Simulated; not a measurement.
Values are calculated unless marked as measured or tabulated.
Problem. Ionisation of Ra, [Rn] 7s2, to Ra+, [Rn] 7s1, under several functionals. Scalar-relativistic Kohn-Sham, spin-polarised, spherical densities, finite nucleus; open shells are filled with parallel spins first (spin-orbit coupling, left out, can overturn this in heavy ions); a radial shooting solver on a logarithmic mesh with Libxc functionals. The NIST Atomic Spectra Database gives 5.278 eV (measured). Rank these functionals by the error of their Delta-SCF ionisation energy: MS2 meta-GGA; PBE; Wu-Cohen GGA; TASK exchange with Perdew-Wang LDA correlation; HCTH/407; exchange-only LDA; BLYP; r2SCAN.

Solution. From best to worst: PBE 5.290 eV (+0.012); BLYP 5.263 eV (-0.015); Wu-Cohen GGA 5.213 eV (-0.066); MS2 meta-GGA 5.123 eV (-0.156); r2SCAN 5.001 eV (-0.278); HCTH/407 5.682 eV (+0.404); TASK exchange with Perdew-Wang LDA correlation 4.510 eV (-0.768); exchange-only LDA 4.505 eV (-0.774).

Timing: 16 timed runs behind this needed 0.27 to 0.42 s of wall time each (median 0.31 s), on one thread (processor not recorded).
